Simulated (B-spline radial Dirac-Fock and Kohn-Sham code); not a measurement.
**The Tm-like isoelectronic sequence (69 electrons), Z = 82 to 91**

The computed values come from a radial finite-basis atomic code: ΔSCF Dirac-Fock with Breit, self-energy and vacuum polarisation, finite nucleus, configuration average. Binding energies in eV, tabulated ground configurations ([Xe] 4f14 5d1 throughout). Correlation and solid-state effects are left out.

| ion | 2s | 2p1/2 | 3d5/2 | outermost level | NIST ionisation energy |
| --- | --- | --- | --- | --- | --- |
| Pb¹³⁺ | 16133.0 | 15465.1 | 2746.5 | 242.8 (5d) | 245.1 ± 2.2 |
| Bi¹⁴⁺ | 16686.4 | 16004.7 | 2869.4 | 271.0 (5d) | 272.6 ± 2.5 |
| Po¹⁵⁺ | 17253.9 | 16558.0 | 2995.4 | 300.5 (5d) | 304 ± 3 |
| At¹⁶⁺ | 17835.8 | 17125.5 | 3124.5 | 331.1 (5d) | 335 ± 3 |
| Rn¹⁷⁺ | 18431.6 | 17707.3 | 3256.7 | 362.9 (5d) | 367 ± 3 |
| Fr¹⁸⁺ | 19042.9 | 18303.9 | 3392.1 | 395.9 (5d) | 400 ± 3 |
| Ra¹⁹⁺ | ? | ? | ? | ? | ? |
| Ac²⁰⁺ | 20312.0 | 19542.6 | 3671.9 | 465.5 (5d) | 470 ± 4 |
| Th²¹⁺ | 20969.5 | 20185.5 | 3816.4 | 502.1 (5d) | 508 ± 4 |
| Pa²²⁺ | 21644.8 | 20844.8 | 3963.9 | 539.8 (5d) | 546 ± 4 |

Question: Fill in the row of Ra¹⁹⁺.

Answer: 2s 19669.4, 2p1/2 18915.5, 3d5/2 3530.4, outermost 430.1 (5d), NIST 435 ± 4 eV.

NIST's values are for the lowest levels; a dash marks a value that is missing or belongs to another shell. Their kind here: semi-empirical, theoretical. Where a p, d or f shell is open in either ion the computed value averages over both j values and all terms, while the table refers to the lowest levels; that difference holds spin-orbit splitting (largest in heavy or highly charged ions), term energies where several electrons share open shells, and correlation, and it can reach 10 % or more.
